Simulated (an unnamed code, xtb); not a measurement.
PBE-D3(BJ) against CCSD(T) for [SiH3]+, multiplicity 1. Each level is taken at its own relaxed geometries (xtb for GFN1-xTB; the unnamed code for the rest; where no basis is named, def2-TZVP; correlated levels with the program's default frozen cores; DFT functionals carry a dispersion term only where D3 is named; B3LYP without a tag has the VWN-RPA local term).

The structure compared is the lowest at CCSD(T) among those that both levels reach and that pass the checks made (modes over 15 cm⁻¹, clear bonding, no singlet with degenerate open orbitals and, where defined, T1 under 0.022 for singlets or 0.03 for open shells and <S²> within 0.1 of the pure value). Its geometry at PBE-D3(BJ):

```xyz
4

Si     0.0000     0.0000     0.0000
H      1.4829     0.0000     0.0000
H     -0.7414     1.2842     0.0000
H     -0.7414    -1.2842     0.0000
```
Charge +1, spin multiplicity 1.

```
quantity                               GFN1-xTB  B3LYP/6-31G*  HF/STO-3G  PBE-D3(BJ)  PBE0-D3(BJ)  MP2/6-31G*    MP2     CCSD(T)
-------------------------------------  --------  ------------  ---------  ----------  -----------  ----------  -----  ----------
mean Si–H bond (Å)                        1.463         1.472      1.436       1.483        1.472       1.466  1.461  (withheld)
highest mode (cm⁻¹)                        2185          2394       2893        2280         2350        2481   2430  (withheld)
harmonic zero-point energy (kcal/mol)     12.13         14.02      16.69       13.40        13.83       14.55  14.34  (withheld)
```

Q: Estimate the withheld CCSD(T) values from the levels shown.

A: 
- mean Si–H bond (Å), CCSD(T): 1.466
- highest mode (cm⁻¹), CCSD(T): 2384
- harmonic zero-point energy (kcal/mol), CCSD(T): 14.05

PBE-D3(BJ) − CCSD(T): mean Si–H bond (Å) +0.017; highest mode (cm⁻¹) -103; harmonic zero-point energy (kcal/mol) -0.65.

The ab initio and DFT runs are restricted. Only some starts were tried; other isomers or loose complexes may lie lower. Modes are matched by rank, not by symmetry. 

CCSD(T) is a level with limits of its own, so these are differences from it and not errors. Differences are taken before rounding.
Bonds are judged by distance (1.2 times the sum of covalent radii, 1.32 for bridging hydrogen, 1.5 where pieces are held stiffly; atoms across a flat four-ring of two O, N, S or halogen bridges, and doubly bridged s-block atoms, are not joined).
